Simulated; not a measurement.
Removal energies from the seaborgium ion Sg8+, [Rn] 5f12, by Delta-SCF beside the eigenvalue of the level emptied. All-electron calculation, scalar-relativistic Kohn-Sham, LDA (Slater exchange, Perdew-Wang correlation), spin-polarised, spherical densities, finite nucleus; Fermi nuclear charge, rms radius of each element as measured or else 0.836 A^(1/3) + 0.57 fm. Program: a radial shooting solver on a logarithmic mesh with Libxc functionals. Open shells are filled with parallel spins first.

removed from          final configuration  Delta-SCF (eV)  -eigenvalue (eV)
6p                          [Hg] 5f12 6p5          153.06            144.70
5f                              [Rn] 5f11          154.84            143.24
6s            [Xe] 4f14 5d10 5f12 6s1 6p6          210.07            200.40
5d             [Xe] 4f14 5d9 5f12 6s2 6p6          322.23            309.54

Timing: 5 timed runs behind this took 0.4 to 0.41 s of wall time each (median 0.41 s), on one thread (processor not recorded).
